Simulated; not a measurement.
Consider the ligand exchange at the Al–C bond: `C[CH]([AlH2])[SiH2]F` + `CNC` → `C[N](C)[AlH2]` + `CC[SiH2]F`.

Isolated molecules relaxed with PBE0-D4/def2-TZVP; ΔE leaves out vibrations. CCSD(T)/CBS is the MP2 limit (def2-TZVPP, def2-QZVPP) plus CCSD(T) − MP2 in def2-TZVPP, frozen cores. This one scheme is used for every species. One conformer a species, not always the lowest. Close contacts that the SMILES don't draw, and that count in the energies: F···Al 2.07 Å in `C[CH]([AlH2])[SiH2]F`.

```tsv
species	CCSD(T)/CBS(def2) energy (Eh)
`C[CH]([AlH2])[SiH2]F`	-711.86618
`CNC`	-135.00321
`C[N](C)[AlH2]`	-377.63984
`CC[SiH2]F`	-469.26003
```

**Question.** Work out ΔE.

**Answer.** ΔE = (-377.63984) + (-469.26003) − (-711.86618) − (-135.00321) = -0.03048 Eh = -0.83 eV.

**Question.** What do rigid-rotor, harmonic-oscillator terms from PBE0-D4/def2-TZVP frequencies (298.15 K, 1 bar) make of the CCSD(T)/CBS value? (Estimate.)

**Answer.** Computed: ΔZPE = 0.00 eV, ΔH = -0.83 eV, ΔS = 1 J/(mol·K), ΔG = -0.84 eV.

Largest T1 diagnostic among the species: 0.012.

In def2-TZVPP, CCSD(T) changes the Hartree–Fock value by +0.13 eV (the triples alone add +0.02 eV) and MP2 changes it by +0.12 eV. Leaving LDA and LC-ωPBE aside and taking each functional with its dispersion term where it has one, the values, not all of them listed here, spread over 0.14 eV, from BLYP-D4 to PBE0-D4. LDA lies +0.04 eV from PBE without D4. At CCSD(T), def2-SVP lies +0.09 eV from the extrapolated value and def2-TZVPP −0.03 eV.

Wall times of runs on species here (10 to 13 atoms): BLYP-D4/def2-TZVPP single point (4 runs), 1.4 to 4.5 s each on 2 to 4 threads; PBE0-D4/def2-TZVP vibrational analysis (4 runs), 67 s to 5.2 min each on 2 to 4 threads, plus one NVIDIA H100 GPU for one of the runs. The processor was AMD EPYC 7R13 (where recorded). Some hosts and some GPUs were shared, so the times are rough. The program was a development build.
